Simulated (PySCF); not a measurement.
## Eu(CN)3 relaxed at several levels

Computed with PySCF 2.14.0, def2-SVP on the ligands, density fitting, scalar-relativistic core potentials, no spin-orbit coupling, vacuum. Each row is relaxed at its own level from the same template. Distances are means of the shortest metal–ligand contacts, charges and spins Mulliken's; removal energies are rigid, with the ligand's formal charge and no counterpoise, so too large; for an anion taken off a cation in vacuum most of it is the attraction of opposite charges, and multiply charged cations can part far more cheaply with an electron moved from ligand to metal. lcecp potentials hold a fixed number of 4f electrons in the core, out of states, spins and gaps.

```json
{"level": "BP86", "basis on the metal": "lcecp-1-SVP with ECP52", "point group": "D3h", "M–CN (Å)": "2.386", "charge on M (e)": "1.26", "removal of one CN (eV)": "8.69", "strongest infrared band, degenerate modes summed (cm⁻¹)": "–", "unstable modes (below −25 cm⁻¹)": "1 (soft)"}
{"level": "PBE0", "basis on the metal": "lcecp-1-SVP with ECP52", "point group": "D3h", "M–CN (Å)": "2.383", "charge on M (e)": "1.44", "removal of one CN (eV)": "8.77", "strongest infrared band, degenerate modes summed (cm⁻¹)": "367", "unstable modes (below −25 cm⁻¹)": "0 (lowest -23 cm⁻¹, within noise)"}
```

What does the calculation give for PBE, lcecp-1-SVP with ECP52?

point group: D3h, M–CN (Å): 2.383, charge on M (e): 1.23, removal of one CN (eV): 8.76, unstable modes (below −25 cm⁻¹): 1 (soft).
```xyz
7

Eu    0.0000    0.0000    0.0000
C     2.3829    0.0000    0.0000
N     3.5638    0.0000    0.0000
C    -1.1914    2.0636    0.0000
N    -1.7819    3.0864    0.0000
C    -1.1914   -2.0636    0.0000
N    -1.7819   -3.0863    0.0000
```

Members with unstable modes aren't minima as they stand: saddle points kept by symmetry or, where the modes are soft, flat surfaces and noise. One start shape was tried for each, so a minimum needn't be the lowest isomer.

Time and hardware: 12 timed runs behind this (inputs of 7 atoms) needed 1.6 to 76 s of wall time each (median 27 s), on 2 threads of Arm Neoverse N1 or Arm Neoverse V1. The hosts were shared, so the times are rough.
